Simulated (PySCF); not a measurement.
Ranking problems on computed properties.

Each SMILES stands for a single optimised conformer of the isolated species, non-relativistic unless stated. Electronic properties by PySCF.

The conformers computed, where there is a choice (atom-mapped SMILES and torsion angles):
- `[CH:1]#[C:2]/[C:3]([CH3:4])=[C:5](/[C:6]#[CH:7])[CH:8]=[CH2:9]`: C3–C5–C8–C9 180°
- `[CH3:1][S:2][SiH2:3][O:4][CH2:5][CH2:6][SiH3:7]`: C1–S2–Si3–O4 -178°, S2–Si3–O4–C5 -173°, Si3–O4–C5–C6 128°, O4–C5–C6–Si7 -60°
- `[CH3:1][CH2:2][CH2:3][NH:4][NH:5][CH:6]1[CH2:7][CH2:8]1`: C1–C2–C3–N4 74°, C2–C3–N4–N5 -177°, C3–N4–N5–C6 -83°, N4–N5–C6–C7 -141°
- `[CH3:1][CH2:2][SiH2:3][Si@@H:4]([OH:5])[S:6][CH3:7]`: C1–C2–Si3–Si4 179°, C2–Si3–Si4–O5 -53°, Si3–Si4–S6–C7 67°, H–O5–Si4–Si3 158°
- `[CH3:1][CH:2]([CH3:3])[Si:4]([SiH3:5])([SiH3:6])[SiH3:7]`: C1–C2–Si4–Si5 57°
- `[CH3:1][O:2][Si@@H:3]([PH2:4])[CH2:5][Cl:6]`: C1–O2–Si3–P4 -173°, O2–Si3–C5–Cl6 68°, H–P4–Si3–O2 -78°, H–P4–Si3–O2 -171°
- `[CH3:1][CH2:2][CH2:3][SiH2:4][SiH:5]([SiH3:6])[SiH3:7]`: C1–C2–C3–Si4 180°, C2–C3–Si4–Si5 -176°, C3–Si4–Si5–Si6 57°
- `[CH3:1][CH2:2][c:3]1[p:4][cH:5][cH:6][p-:7]1`: C1–C2–C3–P4 -91°
- `[CH3:1][CH:2]([CH3:3])[O:4][C:5](=[O:6])[SiH2:7][CH2:8][F:9]`: C1–C2–O4–C5 153°, C2–O4–C5–O6 0°, O4–C5–Si7–C8 -179°, C5–Si7–C8–F9 180°
- `[CH3:1][O:2][C@@H:3]1[CH2:4][O:5][C:6](=[O:7])[C:8](=[O:9])[O:10]1`: C1–O2–C3–C4 -175°
- `[CH3:1][CH2:2][CH2:3][CH2:4]/[CH:5]=[N:6]\[NH:7][CH3:8]`: C1–C2–C3–C4 180°, C2–C3–C4–C5 180°, C3–C4–C5–N6 -173°, C5–N6–N7–C8 162°

The conformers of `CS[C@@H]1[SiH2]SCS[C@@H]1F` aren't listed.

(1) Rank by HOMO–LUMO gap, lowest first (PBE0/pcSseg-1 at GFN2-xTB geometries).
A. `CC(C)[Si]([SiH3])([SiH3])[SiH3]`
B. `CS[C@@H]1[SiH2]SCS[C@@H]1F`
C. `C#CC1C=CC=CC=C1`
D. `C1C(NNCCC)C1`
E. `CC[SiH2][Si@@H](O)SC`
F. `C#C/C(C)=C(/C#C)C=C`
G. `CO[Si@@H](P)CCl`
H. `CS[SiH2]OCC[SiH3]`

(2) By how much do the two ends of that ranking differ?

(3) Rank by smallest rotational constant, lowest first (GFN2-xTB).
A. `CCc1pcc[p-]1`
B. `C#C/C(C)=C(/C#C)C=C`
C. `CCC[SiH2][SiH]([SiH3])[SiH3]`
D. `[SiH2](C(OC(C)C)=O)CF`
E. `CC[SiH2][Si@@H](O)SC`
F. `C#CC1C=CC=CC=C1`
G. `O(C)[Si@H](CCl)P`

(4) Rank by dipole moment, lowest first (PBE0/pcSseg-1 at GFN2-xTB geometries).
A. `C#C/C(C)=C(/C#C)C=C`
B. `CCC[SiH2][SiH]([SiH3])[SiH3]`
C. `CS[SiH2]OCC[SiH3]`
D. `O=C1OC[C@H](OC1=O)OC`
E. `CCCNNC1CC1`
F. `C1=CC(C=CC=C1)C#C`

(5) Rank by HOMO energy, lowest first (PBE0/pcSseg-1 at GFN2-xTB geometries).
A. `CO[Si@@H](P)CCl`
B. `O([SiH2]SC)CC[SiH3]`
C. `CCCNNC1CC1`
D. `CC(C)OC(=O)[SiH2]CF`
E. `C#C/C(C)=C(/C#C)C=C`
F. `CCCC/C=N\NC`
G. `CC([Si]([SiH3])([SiH3])[SiH3])C`

Answers

(1) F (4.62 eV), C (5.80 eV), E (6.25 eV), B (6.48 eV), H (6.70 eV), A (7.27 eV), G (7.52 eV), D (7.96 eV).

(2) By 3.34 eV, between `CCCNNC1CC1` and `C#C/C(C)=C(/C#C)C=C`.

(3) C (0.388 GHz), D (0.492 GHz), E (0.663 GHz), G (0.801 GHz), B (0.860 GHz), F (1.006 GHz), A (1.133 GHz).

(4) A (0.35 D), F (0.66 D), B (1.01 D), E (1.63 D), C (2.11 D), D (6.39 D).

(5) G (-7.98 eV), D (-7.77 eV), A (-7.54 eV), B (-6.74 eV), C (-6.52 eV), E (-6.39 eV), F (-6.01 eV).

Timing: 13 timed runs behind this (PBE0/pcSseg-1 NMR shielding; inputs of 14 to 23 atoms) took 25 s to 2.1 min of wall time each (median 39 s), on one thread of various Arm Neoverse and Intel Xeon processors (where recorded). Some hosts were shared, so the times are rough.
